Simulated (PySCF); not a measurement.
Run record: coupled-cluster job, `FC(=C=S)C(F)F`.

Computed with EOM-CCSD/aug-cc-pVDZ, vertical, frozen core, gas phase (PySCF 2.14.0). Geometry: PBE0-D3(BJ)/def2-SVP. The input is one job of a driver script: a line of settings, then coordinates in Å.

Input:
```
{"job": {"kind": "eom", "basis": "aug-cc-pVDZ", "nee": 0}, "charge": 0, "multiplicity": 1}
F     -0.022525     1.602783     0.981758
C      0.266785     0.485281     0.309359
C      1.508954     0.053133     0.165143
S      2.957336    -0.469341    -0.031206
C     -0.926339    -0.211540    -0.265607
F     -0.524845    -1.238173    -1.035546
F     -1.711437    -0.695323     0.719701
H     -1.536881     0.486181    -0.868568
```

Output:
```
E(HF) = -810.0032112014
E(MP2) = -811.1398933307
E(CCSD) = -811.1672365378
T1 diagnostic = 0.0157

EOM-IP-CCSD (eV)   Koopmans (eV)
   9.0541       9.5087
  12.4641      12.6229
  12.8267      14.1514
  13.2177      15.1874
  14.8767      16.8855
  15.0769      17.8152
  15.6727      17.5333
  15.8140      18.7606
```

What share of the CCSD correlation energy does MP2 give?

MP2 -1.13668 Eh against CCSD -1.16403 Eh: 97.7 %.

How far is the first EOM-IP root from its Koopmans value?

9.05 eV against 9.51 eV, a difference of -0.46 eV.

Main results: CCSD correlation energy -1.1640 Eh; T1 diagnostic 0.016; first ionisation 9.05 eV.

Hardware: an Arm Neoverse V2 with one thread (shared host). Cost: 15 min.

One conformer stands for the species.
Labels such as C1 count atoms from 1, the log's own numbers from 0.
